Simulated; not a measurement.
Results of a calculation; reference values are marked as such.
Coulomb parameter of the 5f shell of the thorium ion Th+ in the model configuration [Rn] 5f1 6d1 7s1, as a second difference U = [E(n + 0.5) + E(n - 0.5) - 2 E(n)] / (0.5)^2 with all orbitals relaxed. "Bare": the charge of the atom changes with n. "Screened": the 7s shell takes up the change at fixed total charge, which measures U(5f,5f) + U(7s,7s) - 2 U(5f,7s). Level of theory: scalar-relativistic Kohn-Sham, SCAN, spin-unpolarised, spherical densities, finite nucleus; meta-GGA in the generalised Kohn-Sham scheme; Fermi nuclear charge, rms radius 5.7848 fm (a radial shooting solver on a logarithmic mesh with Libxc functionals).

case,configuration,E - E(n) (eV)
start,[Rn] 5f1 6d1 7s1,0.000
bare +0.5,[Rn] 5f1.5 6d1 7s1,-2.226
bare -0.5,[Rn] 5f0.5 6d1 7s1,4.686
screened +0.5,[Rn] 5f1.5 6d1 7s0.5,1.312
screened -0.5,[Rn] 5f0.5 6d1 7s1.5,-0.784

U(bare) = 9.838 eV, U(screened by 7s) = 2.112 eV, against the Slater integral F0(5f,5f) = 14.699 eV with frozen orbitals.

Timing: 5 timed runs behind this took 0.13 s of wall time each, on one thread (processor not recorded).
